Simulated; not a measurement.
The gradient vanishes at this geometry of tetraantimony.

```xyz
4

Sb     1.6613    -0.2050    -0.4850
Sb    -0.9746    -1.2513    -0.7222
Sb    -0.1153    -0.1029     1.7359
Sb    -0.5713     1.5592    -0.5288
```
Charge 0, spin multiplicity 1.

**Question.** Is this stationary point a minimum or a saddle point for PBE/def2-TZVP with def2 ECPs, restricted? Give the evidence from the Hessian.

**Answer.** Minimum. Harmonic wavenumbers (cm⁻¹): 134, 134, 173, 173, 173, 233.
